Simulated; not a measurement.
`C[CH2][GeH]` + `CCCSCC` → `C[CH2][Ge][CH2]C` + `CCSC`  (formal exchange of groups at a Ge–H bond)

Computed with an electronic-structure code on PBE0-D4/def2-TZVP structures; ΔE is electronic, products minus reactants. CBS: MP2 limit from def2 TZ/QZ plus the TZ coupled-cluster correction, frozen cores. Functionals use def2-TZVPP. HSE06 is defined as in plane-wave codes. For Ge outer-core shells are correlated without core-valence functions, which leaves a few kJ/mol of doubt a bond. Scalar relativity is left out up to krypton. Each species was taken in one conformer, which may not be the lowest.

| level | ΔE (kJ/mol) |
| --- | --- |
| LDA (SPW92) | -16.7 |
| PBE-D4 | -21.9 |
| revPBE-D4 | -21.5 |
| r2SCAN0-D4 | -19.4 |
| HSE06-D4 | -19.4 |
| CCSD(T)/def2-SVP | -2.0 |
| HF/def2-TZVPP | -8.4 |
| SCS-MP2/def2-QZVPP | -21.7 |

(1) What does CCSD(T)/CBS give? (An estimate is asked.)

Largest T1 diagnostic among the species: 0.011.

## Answers

(1) Computed: -22.1 kJ/mol. The listed levels differ from it by 5.4, 0.2, 0.6, 2.7, 2.7, 20.1, 13.7, 0.4 kJ/mol.

At CCSD(T), def2-SVP lies +20.1 kJ/mol from the extrapolated value and def2-TZVPP +1.6 kJ/mol. From BLYP to BHLYP (50 % exact exchange), in def2-TZVPP and without D4, ΔE moves by +5.8 kJ/mol.

CCSD(T)/CBS has its own doubt, a few kJ/mol and more with outer-core shells, so smaller differences from it don't rank the levels.

Wall times of runs on species here (9 to 18 atoms): revPBE-D4/def2-TZVPP single point (4 runs), 0.55 to 15 s each on 2 to 4 threads, plus one NVIDIA H100 GPU for 2 of the runs; PBE0-D4/def2-TZVP vibrational analysis (3 runs), 28 s to 3.3 min each on 2 to 4 threads, plus one NVIDIA H100 GPU for one of the runs. They ran on various AMD EPYC and Intel Xeon processors. The hosts and some GPUs were shared, and the program was a development build.
